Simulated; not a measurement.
Task: Ds, 110 electrons, occupied as [Rn] 5f14 6d8 7s1 7p1 (a chosen configuration; the ground configuration is not known). Calculated with a radial shooting solver on a logarithmic mesh with Libxc functionals: Dirac Kohn-Sham, PBEsol, spin-unpolarised, spherical densities, point nucleus; open shells are shared between the two j in proportion to 2j + 1.

Spin-orbit splittings of the eigenvalues, e(l+1/2) - e(l-1/2), with zeta = 2 splitting/(2l+1) and mean radii in bohr:

shell  occ.  splitting (eV)  zeta (eV)  <r> j=l-1/2  <r> j=l+1/2
2p        6            9828       6552      0.03248      0.04557
3p        6            2367       1578       0.1020       0.1253
3d       10           411.5      164.6       0.1069       0.1133
4p        6           669.4      446.3       0.2322       0.2751
4d       10           109.5      43.82       0.2667       0.2782
4f       14           31.97      9.135       0.2578       0.2631
5p        6               ?          ?       0.4786       0.5642
5d       10           26.83      10.73       0.5998       0.6260
5f       14           5.356      1.530       0.7450       0.7636
6p        6           36.96      24.64        1.049        1.294
6d        8           2.593      1.037        1.778        1.934
7p        1           2.311      1.541        3.312        4.775

Estimate the 5p splitting.

Result: 188.8 eV (zeta = 125.9 eV).

Timing: the calculation behind this needed 0.36 s of wall time on one thread of Arm Neoverse N1. The host was shared with other jobs, which can slow a run.
